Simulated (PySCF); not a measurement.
Screening by computed properties: pick the candidate that meets the target.

All species are isolated and taken at one optimised geometry, non-relativistic unless stated; the electronic structure was computed with PySCF and density fitting.

The conformers computed, where there is a choice (atom-mapped SMILES and torsion angles):
- `[N:1]#[C:2][C@H:3]([C:4]#[C:5][CH2:6][F:7])[CH2:8][Cl:9]`: C2–C3–C8–Cl9 -177°
- `[CH2:1]=[C:2]([C:3](=[O:4])[Cl:5])[C:6]([CH3:7])([CH3:8])[CH3:9]`: C1–C2–C3–O4 -144°, C1–C2–C6–C7 107°
- `[CH2:1]=[C:2]=[C:3]([CH3:4])[C@@H:5]([Cl:6])[CH2:7][CH3:8]`: C2–C3–C5–Cl6 -101°, C3–C5–C7–C8 176°
- `[CH2:1]=[CH:2][n:3]1[cH:4][cH:5][n+:6]([CH:7]2[CH2:8][CH2:9]2)[n:10]1`: C1–C2–N3–C4 177°, C5–N6–C7–C8 -35°

Question: Wanted: smallest rotational constant between 0.6 GHz and 0.9 GHz (GFN2-xTB) and HOMO energy above -10 eV (PBE0/pcSseg-1), at GFN2-xTB geometries. Which candidate meets both?
A. `C=C(C(C)(C)C)C(Cl)=O`
B. `C=C=C(C)[C@@H](Cl)CC`
C. `C=Cn1cc[n+](n1)C1CC1`
D. `C(Cl)[C@@H](C#CCF)C#N`

Answer: A. Computed values:
```
              species  smallest rotational constant  HOMO energy
C(Cl)[C@@H](C#CCF)C#N                     0.526 GHz     -8.45 eV
 C=Cn1cc[n+](n1)C1CC1                     0.693 GHz    -11.87 eV
 C=C(C(C)(C)C)C(Cl)=O                     0.817 GHz     -8.15 eV
 C=C=C(C)[C@@H](Cl)CC                     0.943 GHz     -7.28 eV
```

Cost: 4 timed runs behind this (PBE0/pcSseg-1 NMR shielding; inputs of 14 to 20 atoms) needed 36 to 53 s of wall time each, on one thread of various Arm Neoverse and Intel Xeon processors. The hosts were shared with other jobs, which can slow a run.
